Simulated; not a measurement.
Species: F₂Ga, SMILES `[F][Ga][F]` (charge 0, multiplicity 2).

Problem. Give a relaxed geometry from B3LYP-D3(BJ)/def2-TZVP.

Solution. The relaxation ends at a bent structure with two equal Ga–F bonds.
Z-matrix (Å, degrees):
```
Ga
F 1 1.7703
F 1 1.7703 2 117.20
```
